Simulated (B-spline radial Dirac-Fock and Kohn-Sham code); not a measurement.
**Auger decay of the 2s hole in Bh**

System: neutral bohrium, configuration [Rn] 5f14 6d5 7s2 (predicted ground configuration).

Method: independent-particle radiative and Coulomb Auger rates from relativistic LDA hole-state orbitals, with Dirac-Fock energies. Computed with a radial finite-basis atomic code. Kinetic energies are configuration averages from the vacuum level; the two-hole energies are estimated from single-hole states.

| transition | kinetic energy (eV) | width (meV) | share (%) |
| --- | --- | --- | --- |
| L1-L3M1 | 153.0 | 1190 | 7.9 |
| L1-L2N6 | 161.9 | 195 | 1.3 |
| L1-L2N7 | 190.2 | 259 | 1.7 |
| L1-L3M2 | 618.1 | 374 | 2.5 |
| L1-L3M3 | 2652.4 | 391 | 2.6 |
| L1-L3M4 | 3359.7 | 3200 | 21.4 |
| L1-L3M5 | 3734.0 | 3590 | 24.0 |
| L1-L3N1 | 6716.6 | 252 | 1.7 |
| L1-L3N4 | 7870.3 | 598 | 4.0 |
| L1-L3N5 | 7970.4 | 666 | 4.5 |
| L1-L3N6 | 8443.6 | 289 | 1.9 |
| L1-L3N7 | 8471.9 | 330 | 2.2 |
| L1-M1M2 | 16134.8 | 233 | 1.6 |
| L1-M1M3 | 18143.9 | 271 | 1.8 |
| L1-M1M5 | 19216.8 | 197 | 1.3 |
| L1-M4M5 | 22421.1 | 246 | 1.6 |

Coster-Kronig rates are the weakest part of this model and often come out 1.5 to 2.5 times too large. The listed channels hold 82 % of the non-radiative rate. Summed by principal shells, of 14.9 eV in all: LLM 58.5 %, LLN 18.7 %, LMM 9.8 %, LLO 5.6 %, LMN 4.6 %, LMO 1.2 %.
